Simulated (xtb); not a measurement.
xtb was given this input:
```
$ xtb mol.xyz --gfn 2 --alpb hexane --json

# file mol.xyz
12

I      1.54919695     0.03420280    -0.00953362
C     -0.57031496    -0.01259128     0.00350967
C     -1.22206122    -1.23170619    -0.01879237
C     -2.60641154    -1.25603278    -0.01013698
C     -3.32591525    -0.07342877     0.02046738
C     -2.65898166     1.13978468     0.04253974
C     -1.27490491     1.17657876     0.03415847
H     -0.66116375    -2.15343602    -0.04264636
H     -3.12044666    -2.20537541    -0.02746069
H     -4.40514882    -0.09725583     0.02710889
H     -3.21416063     2.06552145     0.06644330
H     -0.75498107     2.12217071     0.05136119
```

Q: What does this run give for the total energy, partial charges in atom order, HOMO-LUMO gap?

A: 
| Item | Result |
|---|---|
| total energy | -19.197694 Ha |
| partial charges in atom order | I1 -0.16, C2 0.06, C3 -0.03, C4 -0.03, C5 -0.03, C6 -0.03, C7 -0.03, H8 0.05, H9 0.05, H10 0.05, H11 0.05, H12 0.05 |
| HOMO-LUMO gap | 4.21 eV |
